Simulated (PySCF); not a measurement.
Values are calculated unless marked as measured or tabulated.
# SiGe2H8NO2

The system: SiGe2H8NO2, a small molecule (built as: Ge site whose three back bonds go to NHSiH3, OGeH3, OH); neutral, doublet. The structure, one conformer, was relaxed in the gas phase by PBE0-D3(BJ)/def2-SVP. No frequency run checks that it is a minimum.

SMILES: [OH][Ge]([NH][SiH3])[O][GeH3]

```xyz
14

Ge   -1.029    1.115    0.383
N    -0.547    0.455   -1.264
Si    1.049    0.361   -1.944
O    -0.683   -0.049    1.688
Ge    0.717   -1.127    1.944
O    -2.805    1.178    0.256
H    -1.357    0.323   -1.868
H     1.346   -1.010   -2.465
H     1.995    0.674   -0.829
H     1.283    1.328   -3.062
H     0.337   -2.008    3.142
H     0.949   -1.971    0.676
H     1.962   -0.274    2.253
H    -3.223    0.992    1.106
```
Atom numbers follow the order of the file, from 1.

EPR values by unrestricted B3LYP, IGLO-III on N O Si, def2-TZVP-core on Ge, pcH-1 on H (-core: s and p functions uncontracted, three tight s functions added).

Task: Predict g and the largest hyperfine couplings. Where does the spin sit?

Result: g = 1.9974, 1.9993, 2.0032. The spin sits on Ge1 (67 %, bonded to 1 N + 2 O) by Mulliken populations.
```csv
atom,isotope,isotropic (MHz),"dipolar, principal values (MHz)"
Ge1,73Ge,-433.3,"-40.8, 20.2, 20.5"
O4,17O,-71.1,"-41.6, 20.4, 21.1"
O6,17O,-34.8,"-38.3, 18.9, 19.4"
N2,14N,43.4,"-7.1, -6.8, 13.9"
H14,1H,-7.8,"-10.3, -3.0, 13.3"
H7,1H,4.3,"-9.5, -1.6, 11.1"
```

Task: How do the isotropic couplings move with BHandHLYP?

Result: Ge1 -433.3 to -456.9 MHz, O4 -71.1 to -74.4 MHz, O6 -34.8 to -39.3 MHz, N2 43.4 to 44.4 MHz.

Hyperfine couplings lack scalar relativity, which matters from Cu on.

Run times: of two timed runs behind this (inputs of 14 atoms), the shorter took 5 min of wall time and the longer 5.6 min, on one thread of Intel Xeon 6975P-C. The hosts were shared with other jobs.
